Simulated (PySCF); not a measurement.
**A series of derivatives of F[SiH]1OC[SiH2]O1**

Parent skeleton `[F:1][SiH:2]1[O:3][CH2:4][SiH2:5][O:6]1`; one hydrogen on atom 4 is replaced by X. Hydrogens on one atom are averaged.

PySCF calculation with NMR shieldings at PBE0/pcSseg-1/GIAO and coordinates at the GFN2-xTB level; a single conformation, averaged over atoms made equivalent by symmetry, fast rotation or ring inversion, no solvent, non-relativistic Hamiltonian.

Shifts are taken against calculated references (same method and geometry level): 19F (σref 170.95) vs CFCl3; 29Si (σref 349.16), 13C (σref 186.93), 1H (σref 31.72) against TMS; 17O (σref 336.08) against H2O.

Q: Give δ (ppm) for X = CF3, CHO, OCH3, OC2H5, CH2OH, OCHF2, CHF2, vinyl, CH2OCH3.

A: 
| X | SMILES | F1 | Si2 | O3 | C4 | Si5 | O6 | H(Si2) | H(C4) | H(Si5) |
| --- | --- | --- | --- | --- | --- | --- | --- | --- | --- | --- |
| CF3 | F[Si@@H]1O[SiH2][C@H](C(F)(F)F)O1 | -138.8 | -42.5 | 55.0 | 69.5 | -20.1 | 68.3 | 4.56 | 4.40 | 5.12 |
| CHO | O=C[C@@H]1O[Si@@H](F)O[SiH2]1 | -139.4 | -46.1 | 64.0 | 84.4 | -32.3 | 49.2 | 5.10 | 5.11 | 4.88 |
| OCH3 | CO[C@@H]1O[Si@H](F)O[SiH2]1 | -138.1 | -44.7 | 110.0 | 102.7 | -14.4 | 65.6 | 4.47 | 5.29 | 4.94 |
| OC2H5 | CCO[C@@H]1O[Si@@H](F)O[SiH2]1 | -142.0 | -42.7 | 114.5 | 101.1 | -14.5 | 63.0 | 4.61 | 5.34 | 4.96 |
| CH2OH | OC[C@@H]1O[Si@@H](F)O[SiH2]1 | -139.2 | -43.6 | 63.5 | 73.6 | -19.8 | 65.7 | 4.53 | 4.36 | 4.94 |
| OCHF2 | FC(F)O[C@@H]1O[Si@@H](F)O[SiH2]1 | -143.3 | -40.7 | 116.2 | 98.9 | -14.8 | 61.5 | 4.73 | 5.68 | 5.05 |
| CHF2 | FC(F)[C@@H]1O[Si@@H](F)O[SiH2]1 | -140.5 | -42.1 | 58.7 | 71.5 | -23.2 | 65.6 | 4.54 | 4.25 | 5.20 |
| vinyl | C=C[C@@H]1O[Si@H](F)O[SiH2]1 | -139.0 | -42.4 | 65.8 | 73.0 | -12.5 | 66.2 | 4.54 | 4.84 | 4.98 |
| CH2OCH3 | COC[C@@H]1O[Si@H](F)O[SiH2]1 | -139.1 | -42.0 | 61.0 | 68.4 | -14.8 | 72.5 | 4.46 | 4.39 | 4.94 |

Q: Which position responds most, and to which substituents?

A: O3: from 55.0 ppm with CF3 to 116.2 ppm with OCHF2.

Unscaled 19F shifts against computed CFCl3 carry errors that often reach 10 to 50 ppm. Experimental scales use liquid or dissolved standards, which lie at an offset from isolated H2O (liquid H2O: subtract about 36 ppm).

Time and hardware: 9 timed runs behind this (PBE0/pcSseg-1 NMR shielding; inputs of 13 to 18 atoms) took 26 to 92 s of wall time each (median 56 s), on one thread of Arm Neoverse N1 or Arm Neoverse V1. The hosts were shared with other jobs, which can slow a run.
